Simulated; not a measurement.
Reaction (cleavage of the Si–Si bond): `[SiH3][SiH2]CC=S` + `O[SiH2][SiH2]O` → `O[SiH2][SiH2]O[SiH3]` + `[SiH3]CC=S`

Calculated with an electronic-structure code (gas phase, PBE0-D4/def2-TZVP geometries, no zero-point term in ΔE). CCSD(T)/CBS is the MP2 limit (def2-TZVPP, def2-QZVPP) plus CCSD(T) − MP2 in def2-TZVPP, frozen cores. Each species was taken in one conformer, which may not be the lowest.

`[SiH3][SiH2]CC=S`:

Z-matrix (Å, degrees):
```
Si
Si 1 2.341
H 1 1.490 2 107.6
H 1 1.484 2 112.0 3 119.2
H 1 1.486 2 110.1 3 -118.2
C 2 1.912 1 111.2 3 168.6
H 2 1.490 1 110.5 3 49.6
H 2 1.489 1 110.9 3 -70.3
C 6 1.468 2 108.5 1 64.4
H 6 1.094 2 107.4 1 -174.1
H 6 1.092 2 106.3 1 -55.8
S 9 1.616 6 125.8 2 -88.1
H 9 1.093 6 115.1 2 88.5
```

`O[SiH2][SiH2]O`:

Z-matrix (Å, degrees):
```
Si
Si 1 2.355
O 1 1.666 2 99.0
H 1 1.492 2 114.6 3 -117.8
H 1 1.492 2 114.8 3 118.1
O 2 1.652 1 104.4 3 4.7
H 2 1.489 1 112.0 3 -115.1
H 2 1.488 1 112.5 3 123.9
H 3 0.958 1 118.7 2 -179.1
H 6 0.962 2 113.9 1 -4.7
```

`O[SiH2][SiH2]O[SiH3]`:

Z-matrix (Å, degrees):
```
Si
Si 1 2.355
O 1 1.655 2 111.1
H 1 1.493 2 109.4 3 123.0
H 1 1.485 2 110.7 3 -117.5
O 2 1.650 1 109.6 3 -52.5
H 2 1.488 1 111.5 3 -171.6
H 2 1.490 1 111.0 3 67.8
H 3 0.959 1 116.9 2 63.1
Si 6 1.630 2 143.9 1 41.1
H 10 1.485 6 110.9 2 76.8
H 10 1.494 6 109.8 2 -42.8
H 10 1.481 6 109.0 2 -161.8
```

`[SiH3]CC=S`:

```xyz
10

Si    0.906   -0.923   -0.290
C    -0.665    0.142   -0.397
C    -0.713    1.054    0.756
S    -0.219    2.590    0.780
H     2.097   -0.050   -0.419
H     0.879   -1.924   -1.389
H     0.939   -1.629    1.017
H    -1.514   -0.550   -0.396
H    -0.624    0.689   -1.342
H    -1.086    0.602    1.680
```

| species | CCSD(T)/CBS(def2) energy (Eh) |
| --- | --- |
| `[SiH3][SiH2]CC=S` | -1056.82200 |
| `O[SiH2][SiH2]O` | -732.19355 |
| `O[SiH2][SiH2]O[SiH3]` | -1022.51250 |
| `[SiH3]CC=S` | -766.54032 |

(1) Work out ΔE.

Largest T1 diagnostic among the species: 0.016.

## Answers

(1) ΔE = (-1022.51250) + (-766.54032) − (-1056.82200) − (-732.19355) = -0.03727 Eh = -97.9 kJ/mol.

From PBE to PBE0 (25 % exact exchange), in def2-TZVPP and without D4, ΔE moves by −7.8 kJ/mol. In def2-TZVPP, CCSD(T) changes the Hartree–Fock value by +32.0 kJ/mol (the triples alone add +4.7 kJ/mol) and MP2 changes it by +26.8 kJ/mol.

Wall times of runs on species here (10 to 13 atoms): PBE0-D4/def2-TZVPP single point (4 runs), 4.8 to 6.5 s each; MP2/def2-QZVPP single point (4 runs), 29 to 52 s each; PBE0-D4/def2-TZVP relaxation (4 runs), 43 s to 3.7 min each; PBE0-D4/def2-TZVP vibrational analysis (3 runs), 3 to 4 min each; CCSD(T)/def2-TZVPP single point (4 runs), 99 s to 6 min each. They ran on 2 to 4 threads of Arm Neoverse V1 (where recorded). Some hosts were shared, so the times are rough. The program was a development build.
